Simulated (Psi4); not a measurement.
The Psi4 input for a CS molecule with its bond stretched far beyond equilibrium, run as a spin-restricted closed-shell singlet (no broken-symmetry solution was tried, and one may lie lower):
```
memory 2 GB

molecule {
0 1
C     0.00000000    0.00000000   -2.01910246
S     0.00000000    0.00000000    0.41488407
}

set {
  basis sto-3g
}

energy('tpss')
print_variables()
```

**Question.** Give the total energy at the level TPSS/STO-3G run with Psi4.

**Answer.** -431.1236 Eh

**Question.** What nuclear repulsion energy does TPSS/STO-3G give?

**Answer.** 20.8715 Eh

**Question.** What dipole moment does TPSS/STO-3G give?

**Answer.** 0.29 D

**Question.** Estimate the number of basis functions that TPSS/STO-3G returns for this input.

**Answer.** 14
